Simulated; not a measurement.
`CC(O)(F)[SiH2]F` + `C[SiH2][SiH2]S` → `C[SiH2][SiH2][SiH2]F` + `CC(O)(F)S`  (formal exchange of groups at the Si–C bond)

Isolated molecules relaxed with PBE0-D4/def2-TZVP; ΔE leaves out vibrations. CCSD(T)/CBS adds triple-zeta CCSD(T) − MP2 to the extrapolated MP2 energy (def2 sets, frozen cores). DFT in def2-TZVPP. B3LYP here is the variant with VWN-RPA as its local correlation; programs differ in this. One conformer a species, not always the lowest.

`CC(O)(F)[SiH2]F`:

```xyz
12

C    -0.215   -1.174   -0.711
C    -0.146   -0.199    0.436
O    -1.385    0.126    0.943
F     0.614   -0.816    1.455
Si    0.785    1.428    0.080
F     0.105    2.136   -1.183
H    -0.727   -2.087   -0.386
H     0.784   -1.449   -1.052
H    -0.766   -0.734   -1.544
H    -1.930   -0.669    0.990
H     2.188    1.109   -0.276
H     0.694    2.330    1.248
```

`C[SiH2][SiH2]S`:

Cartesian coordinates in Å:
```
C 0.939 1.597 0.180
Si 0.979 -0.214 -0.297
Si -1.194 -1.027 -0.589
S -2.309 -0.744 1.227
H 0.518 2.200 -0.628
H 1.944 1.967 0.396
H 0.319 1.740 1.068
H 1.611 -1.025 0.785
H 1.776 -0.423 -1.540
H -1.953 -0.234 -1.593
H -1.211 -2.454 -1.015
H -1.420 -1.383 2.006
```

`C[SiH2][SiH2][SiH2]F`:

Cartesian coordinates in Å:
```
C -1.611 0.813 1.204
Si -0.684 1.354 -0.332
Si 1.401 0.291 -0.441
Si 1.064 -2.022 -0.563
F -0.026 -2.438 0.550
H -2.598 1.278 1.243
H -1.064 1.099 2.105
H -1.736 -0.271 1.214
H -0.492 2.832 -0.345
H -1.444 0.987 -1.560
H 2.220 0.609 0.764
H 2.169 0.701 -1.651
H 0.512 -2.411 -1.888
H 2.289 -2.821 -0.300
```

`CC(O)(F)S`:

Z-matrix (Å, degrees):
```
C
C 1 1.503
H 1 1.089 2 109.8
H 1 1.092 2 108.7 3 119.9
H 1 1.089 2 110.0 3 -120.3
O 2 1.367 1 109.2 3 -61.3
F 2 1.383 1 108.5 3 179.3
S 2 1.839 1 114.0 3 59.9
H 6 0.965 2 108.5 1 177.4
H 8 1.342 2 95.5 1 78.1
```

| level | ΔE (kJ/mol) |
| --- | --- |
| ωB97X-V | 68.2 |
| PBE0 | 62.4 |
| B3LYP | 70.6 |
| HF/CBS(def2) | 80.2 |

What does CCSD(T)/CBS give? (An estimate is asked.)

The calculation gave: +71.6 kJ/mol. The listed levels differ from it by -3.4, -9.2, -1.0, 8.6 kJ/mol.

Largest T1 diagnostic among the species: 0.012.

From PBE to PBE0 (25 % exact exchange), in def2-TZVPP and without D4, ΔE moves by +3.8 kJ/mol. In def2-TZVPP, CCSD(T) changes the Hartree–Fock value by −9.6 kJ/mol (the triples alone add −2.3 kJ/mol) and MP2 changes it by −3.1 kJ/mol.

CCSD(T)/CBS has its own doubt, a few kJ/mol and more with outer-core shells, so smaller differences from it don't rank the levels.

Wall-clock times of runs on species here (10 to 14 atoms): PBE0-D4/def2-TZVPP single point (4 runs), 2.1 to 3.7 s each on 2 to 4 threads, plus one NVIDIA H100 GPU for one of the runs; wB97X-V/def2-TZVPP single point (4 runs), 3.8 to 9.5 s each on 2 to 4 threads, plus one NVIDIA H100 GPU for one of the runs; PBE0-D4/def2-TZVP relaxation (4 runs), 19 to 36 s each on 2 to 4 threads, plus one NVIDIA H100 GPU for one of the runs; CCSD(T)/def2-TZVPP single point (4 runs), 7 s to 6.9 min each on 2 to 4 threads, plus one NVIDIA H100 GPU for one of the runs; PBE0-D4/def2-TZVP vibrational analysis, 2.6 min on 4 threads. They ran on various AMD EPYC and Arm Neoverse processors. The hosts and some GPUs were shared, so the times are rough. The program was a development build.
